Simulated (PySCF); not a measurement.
NP, SMILES N#P.

Geometry optimised at r2SCAN-D4/def2-TZVPD.

Lowest vertical singlet excitation by several levels in PySCF, with rough processor times relative to the cheapest run on one machine. Each run also gave further roots (ADC and EOM-CCSD ionised and attached states too); roots are paired by order, whatever their symmetry, and the bases differ. EOM-CCSD serves as a yardstick, not as the true value; all levels that ended soundly for this molecule are listed, with differences from unrounded values.

```csv
level,relative cost
EOM-CCSD/aug-cc-pVDZ,1
ADC(2)/aug-cc-pVDZ,1
TDDFT-PBE0/def2-TZVPD,1
TDA-M06-2X/def2-TZVPD,4
```

### Question
Give S1 at each level and its distance from EOM-CCSD. (An estimate is asked for; the answer gives what the named calculation found.)

### Answer

The lowest root isn't the same state throughout: it is the doubly degenerate Π state in EOM-CCSD and ADC(2), but the Σ⁻ state in TDDFT-PBE0 and TDA-M06-2X. The last two differences therefore compare unlike states. The Π state lies at 5.02 eV in TDDFT-PBE0 and 4.99 eV in TDA-M06-2X, much closer to EOM-CCSD.

```tsv
level	S1 (eV)	S1 minus EOM-CCSD (eV)
EOM-CCSD/aug-cc-pVDZ	5.36	0.00
ADC(2)/aug-cc-pVDZ	5.22	-0.14
TDDFT-PBE0/def2-TZVPD	4.72	-0.64
TDA-M06-2X/def2-TZVPD	4.23	-1.13
```
